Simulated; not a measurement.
trans-Zr(THF)2Cl4 (C8H16Cl4O2Zr). Charge 0, multiplicity 1. Geometry PBE-D4/def2-SVP.

```xyz
31

C    -0.978    2.801    0.800
C    -0.492    4.228    1.022
C     0.476    4.442   -0.150
C     1.188    3.098   -0.237
C    -0.224   -2.986   -1.516
C    -1.070   -4.027   -0.773
C    -0.384   -4.174    0.615
C     0.814   -3.222    0.557
Cl   -1.976   -0.034   -0.975
Cl    2.594    0.022    0.712
Cl   -0.520   -0.452    2.110
Cl    1.135    0.300   -2.418
O     0.163    2.127    0.165
O     0.434   -2.242   -0.451
Zr    0.327   -0.046   -0.152
H    -1.215    2.234    1.721
H    -1.832    2.726    0.095
H    -1.331    4.952    1.033
H     0.044    4.310    1.990
H    -0.084    4.642   -1.087
H     1.185    5.277    0.013
H     1.527    2.809   -1.250
H     2.034    2.999    0.475
H     0.574   -3.440   -2.142
H    -0.800   -2.258   -2.114
H    -2.106   -3.655   -0.656
H    -1.111   -4.979   -1.336
H    -1.073   -3.858    1.422
H    -0.060   -5.211    0.828
H     1.016   -2.669    1.491
H     1.745   -3.713    0.203
```

In the def2 sets Zr takes a core potential; there is no spin–orbit coupling. B3LYP takes the VWN-RPA correlation. Single mean-field runs in def2-TZVP are fitted with def2-universal-jkfit. Another isomer (singlet) lies 0.11 eV lower at PBE0-D4/def2-TZVP; other spin states weren't run for this one.

(1) Estimate the orbital energies around the gap (eV) with PBE-D4/def2-SVP, PBE-D4/def2-TZVP, r2SCAN-D4/def2-TZVP, B3LYP-D4/def2-TZVP, PBE0-D4/def2-SVP.

Results:

(1) 
```csv
orbital,PBE-D4/def2-SVP,PBE-D4/def2-TZVP,r2SCAN-D4/def2-TZVP,B3LYP-D4/def2-TZVP,PBE0-D4/def2-SVP
HOMO−9,-7.57,-7.66,-8.02,-8.94,-9.16
HOMO−8,-7.32,-7.44,-7.82,-8.55,-8.79
HOMO−7,-7.26,-7.37,-7.73,-8.49,-8.73
HOMO−6,-7.05,-7.18,-7.53,-8.27,-8.49
HOMO−5,-7.00,-7.10,-7.47,-8.25,-8.47
HOMO−4,-6.95,-7.06,-7.42,-8.20,-8.42
HOMO−3,-6.69,-6.83,-7.18,-7.88,-8.07
HOMO−2,-6.53,-6.67,-7.03,-7.74,-7.94
HOMO−1,-6.53,-6.67,-7.02,-7.73,-7.93
HOMO,-6.03,-6.19,-6.53,-7.24,-7.42
LUMO,-2.42,-2.59,-2.51,-2.00,-1.69
LUMO+1,-2.37,-2.54,-2.47,-1.96,-1.65
LUMO+2,-2.07,-2.31,-2.22,-1.74,-1.39
LUMO+3,-0.36,-0.62,-0.35,0.01,0.50
LUMO+4,0.24,-0.19,0.39,0.32,1.07
LUMO+5,0.28,-0.09,0.49,0.43,1.12
```

Wall times with 31 atoms in the input: PBE-D4/def2-SVP single point, 5.5 s; PBE0-D4/def2-SVP single point, 5.5 s; B3LYP-D4/def2-TZVP single point, 7.5 s; PBE-D4/def2-TZVP single point, 8 s; r2SCAN-D4/def2-TZVP single point, 8.5 s. They ran on one NVIDIA H100 GPU, with 2 threads of AMD EPYC 7R13. Launch command: `dft run in.yaml --threads 2 --pin off --events-out ev --progress --plain --max-ram 22528MiB --backend cuda --devices 0, --max-vram 18GiB`. The times give a sense of scale, and aren't a controlled comparison. The hosts and some GPUs were shared, and the program was a development build.
